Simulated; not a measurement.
Input (CCSD(T)/def2-SVPD):

Input:
```yaml
crystal:
  periodic: [false, false, false]
  atoms:
    - {symbol: Te, position_ang: [-0.02127922, 0.09549355, -1.39893027]}
    - {symbol: Te, position_ang: [0.01114215, -0.06379250, 1.36869607]}
    - {symbol: H, position_ang: [0.52712718, -1.64845433, 1.57217851]}
basis:
  gaussian:
    orbitals: def2-SVPD
total_charge: -1
magnetization: {spin_polarized: false}
correlation: {method: ccsd_t, electrons: outside_noble_gas}
output: {forces: true}
```

Output:

```
Functional definition: HF
integrals: 0.08 GiB planned
967 factors; integrals over basis functions are off by at most 3.9e-4 eV
mean field: 0.30 GiB planned
mean field evaluation 1: about -14547.1104 eV, gradient 1.6e1 eV
mean field evaluation 2: about -14547.1832 eV, gradient 1.6e1 eV
mean field evaluation 4: about -14548.4124 eV, gradient 1.4e0 eV
mean field evaluation 8: about -14548.4353 eV, gradient 6.3e-2 eV
mean field evaluation 16: about -14547.1108 eV, gradient 1.6e1 eV
mean field evaluation 32: about -14543.5437 eV, gradient 3.1e-6 eV
mean field evaluation 64: about -14548.4340 eV, gradient 3.2e-1 eV
mean field evaluation 96: about -14543.5307 eV, gradient 7.3e-1 eV
mean field -14548.43534100 eV, -534.6451374981 hartree, gradient 3.0e-6 eV, S^2 0.000000; 4 other end points of the search recorded, 0 dependent functions left out
determinant -14548.43534100 eV, -534.6451374981 hartree, with singles and doubles -14554.86445234 eV, -534.8814029821 hartree
determinant -14543.54366102 eV, -534.4653715744 hartree, with singles and doubles -14550.60718944 eV, -534.7249514561 hartree
18 core orbitals not correlated
reference -14548.43534100 eV, -534.6451374981 hartree; 7, 7 occupied and 53, 53 virtual orbitals, 967 factors
densities: 0.23 GiB planned
second order -5.71846387 eV of doubles, -0.00000000 eV of singles
coupled cluster: 0.18 GiB planned
cycle   1  -6.42235092 eV  change   -1.1e-1 eV  update   1.8e-2
cycle   2  -6.42954726 eV  change   -7.2e-3 eV  update   4.7e-3
cycle   3  -6.43043596 eV  change   -8.9e-4 eV  update   2.2e-3
cycle   4  -6.43077777 eV  change   -3.4e-4 eV  update   7.5e-4
cycle   5  -6.43075150 eV  change    2.6e-5 eV  update   2.7e-4
cycle   6  -6.43079137 eV  change   -4.0e-5 eV  update   1.2e-4
cycle   7  -6.43081329 eV  change   -2.2e-5 eV  update   5.0e-5
cycle   8  -6.43081291 eV  change    3.8e-7 eV  update   1.6e-5
cycle   9  -6.43081145 eV  change    1.5e-6 eV  update   6.3e-6
cycle  10  -6.43081128 eV  change    1.7e-7 eV  update   2.9e-6
perturbative correction -0.23577531 eV, -0.0086645826 hartree
the calculation of the forces begins
Total energy: -14555.10192759 eV, -534.8901300363 hartree
Atom 0 at    -0.021279     0.095494    -1.398930 Å, force    -0.000144     0.008066    -0.351756 eV/Å
Atom 1 at     0.011142    -0.063793     1.368696 Å, force    -0.020486     0.054829     0.364948 eV/Å
Atom 2 at     0.527127    -1.648454     1.572179 Å, force     0.020630    -0.062895    -0.013192 eV/Å
Dipole moment:     0.009395    -0.040283     0.530918 e Å
```
